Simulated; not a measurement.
Reactions of C₂H₇ClOSi, SMILES `OC(Cl)C[SiH3]`.

Computed with an electronic-structure code on PBE0-D4/def2-TZVP structures; ΔE is electronic, products minus reactants. CBS: MP2 limit from def2 TZ/QZ plus the TZ coupled-cluster correction, frozen cores. This one scheme is used for every species. Functionals use def2-TZVPP. Each species was taken in one conformer, which may not be the lowest.

| reaction | CCSD(T)/CBS(def2) (kJ/mol) |
| --- | --- |
| `OC(Cl)C[SiH3]` + H–F → `OC(Cl)CF` + SiH₄ | 86 |
| `OC(Cl)C[SiH3]` + H₂O → `OC(O)C[SiH3]` + HCl | 1 |
| `OC(Cl)C[SiH3]` → `CC(O)([SiH3])Cl` | ? |
| `OC(Cl)C[SiH3]` + `O[Si](F)(F)O[SiH3]` → `F[Si](F)(O[SiH3])O[SiH3]` + `CC(O)Cl` | -111 |
| `OC(Cl)C[SiH3]` + H₂ → `[SiH3]CCCl` + H₂O | -84 |
| `OC(Cl)C[SiH3]` → `OCC[SiH2]Cl` | -135 |
| `OC(Cl)C[SiH3]` + CH₄ → `CCC(O)Cl` + SiH₄ | 37 |
| `OC(Cl)C[SiH3]` → `C[Si](C)(O)Cl` | ? |
| `OC(Cl)C[SiH3]` + H–F → `FC(Cl)C[SiH3]` + H₂O | 10 |
| `OC(Cl)C[SiH3]` → `CO[SiH](C)Cl` | ? |

Fill in the missing values. (Estimate.)

The calculation gave: `OC(Cl)C[SiH3]` → `CC(O)([SiH3])Cl`: +12.4 kJ/mol; `OC(Cl)C[SiH3]` → `C[Si](C)(O)Cl`: -391.5 kJ/mol; `OC(Cl)C[SiH3]` → `CO[SiH](C)Cl`: -282.7 kJ/mol.

Largest T1 diagnostic: 0.011, for `CC(O)([SiH3])Cl`.

Wall-clock times of runs on species here: PBE0-D4/def2-TZVP vibrational analysis (17 runs), 0.15 s to 3.8 min each. They ran on 2 to 4 threads of various Arm Neoverse and Intel Xeon processors (where recorded). Some shared hosts; development build.
